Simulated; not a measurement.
Values are calculated unless marked as measured or tabulated.
Th LX, configuration [Ar] 3d10 4s2 4p1. Level of theory: scalar-relativistic Kohn-Sham, PBEsol, spin-polarised, spherical densities, finite nucleus; open shells are filled with parallel spins first (spin-orbit coupling, left out, can overturn this in heavy ions); Fermi nuclear charge, rms radius 5.7848 fm (a radial shooting solver on a logarithmic mesh with Libxc functionals).

Normalised radial functions P(r) = r R(r), r in bohr:

| r | 3p down | 4p up |
|---|---|---|
| 0.001133 | 0.0240 | 0.0146 |
| 0.001429 | 0.0349 | 0.0212 |
| 0.001816 | 0.0512 | 0.0312 |
| 0.002309 | 0.0750 | 0.0456 |
| 0.002911 | 0.1082 | 0.0658 |
| 0.003701 | 0.1573 | 0.0956 |
| 0.004705 | 0.2272 | 0.1381 |
| 0.005934 | 0.3213 | 0.1951 |
| 0.007543 | 0.4537 | 0.2751 |
| 0.009513 | 0.6225 | 0.3768 |
| 0.01209 | 0.8424 | 0.5084 |
| 0.01537 | 1.1020 | 0.6619 |
| 0.01939 | 1.3670 | 0.8149 |
| 0.02465 | 1.6024 | 0.9426 |
| 0.03133 | 1.7082 | 0.9798 |
| 0.03951 | 1.5723 | 0.8564 |
| 0.05023 | 1.0710 | 0.4961 |
| 0.06335 | 0.1983 | -0.0823 |
| 0.08053 | -0.9854 | -0.7912 |
| 0.1024 | -2.1252 | -1.3086 |
| 0.1291 | -2.7693 | -1.2571 |
| 0.1641 | -2.6806 | -0.4284 |
| 0.207 | -1.9686 | 0.8596 |
| 0.2631 | -1.0433 | 1.9449 |
| 0.3345 | -0.3781 | 2.0912 |
| 0.4218 | -0.0910 | 1.4084 |
| 0.5363 | -0.0118 | 0.5766 |
| 0.6817 | -0.0007 | 0.1337 |
| 0.8597 | 0.0000 | 0.0169 |

3p down: eigenvalue -7472.0 eV, 1 radial node at r = 0.0661 bohr, <r> = 0.153 bohr, 90 % of the charge inside 0.228 bohr. 4p up: eigenvalue -3792.3 eV, 2 radial nodes at r = 0.0615, 0.178 bohr, <r> = 0.307 bohr, 90 % of the charge inside 0.438 bohr.

Cost: the run behind this took 0.16 s (wall time) on one thread (processor not recorded).
